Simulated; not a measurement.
The numbers below are computed, except where a source is named.
Ru IV, configuration [Ar] 3d10 4s1.5 4p6 4d5 5p0.5 (fractional occupations, a model configuration). Code: a radial shooting solver on a logarithmic mesh with Libxc functionals. Model: scalar-relativistic Kohn-Sham, LDA (Slater exchange, Perdew-Wang correlation), spin-polarised, spherical densities, finite nucleus; open shells are filled with parallel spins first (spin-orbit coupling, left out, can overturn this in heavy ions); Fermi nuclear charge, rms radius 4.4809 fm.

Local quantities along the radius. ELF = 1/(1 + alpha^2) is the electron localisation function; alpha = (tau - tau_W)/tau_unif compares the Pauli kinetic energy density with that of the uniform gas (summed over spins); 4 pi r^2 rho is in e/bohr; s = |grad rho|/(2 (3 pi^2)^(1/3) rho^(4/3)) is the reduced gradient. tau is taken from the large components.

r (bohr)	ELF	alpha	4 pi r^2 rho	s
0.001318	1.000	0.02207	1.603	0.6492
0.001744	1.000	0.02225	2.625	0.5870
0.002326	0.999	0.02307	4.302	0.5418
0.003078	0.999	0.02468	6.844	0.5129
0.004105	0.999	0.02755	10.79	0.4963
0.005475	0.999	0.03232	16.50	0.4918
0.007245	0.998	0.04010	24.01	0.4991
0.009662	0.997	0.05415	33.52	0.5196
0.01278	0.994	0.07988	43.42	0.5544
0.01705	0.982	0.1348	51.95	0.6078
0.02256	0.938	0.2574	55.81	0.6748
0.03009	0.760	0.5623	53.79	0.7331
0.03982	0.435	1.140	48.95	0.6892
0.0531	0.314	1.477	48.62	0.4596
0.07083	0.510	0.9806	57.94	0.2906
0.09371	0.736	0.5986	68.61	0.3404
0.125	0.726	0.6150	65.75	0.4897
0.1654	0.418	1.180	50.80	0.5504
0.2206	0.327	1.435	45.43	0.2877
0.2919	0.653	0.7290	53.36	0.2416
0.3893	0.773	0.5422	48.09	0.4601
0.515	0.507	0.9855	26.58	0.7526
0.6869	0.194	2.036	13.79	0.5280
0.9162	0.642	0.7462	13.70	0.3119
1.212	0.759	0.5639	11.09	0.5829
1.617	0.545	0.9143	5.232	1.003
2.139	0.228	1.842	1.715	1.547
2.853	0.097	3.056	0.4834	2.163
3.775	0.065	3.783	0.1267	3.593
5.035	0.018	7.481	0.01750	8.924
6.662	0.001	38.42	0.0008756	31.40

On this mesh the ELF has minima near r = 0.053, 0.19, 0.69 bohr, which separate the shells, and maxima near 0.11 (0.77), 0.39 (0.77), 1.2 (0.76).

Time and hardware: the calculation behind this took 0.19 s on one thread (processor not recorded).
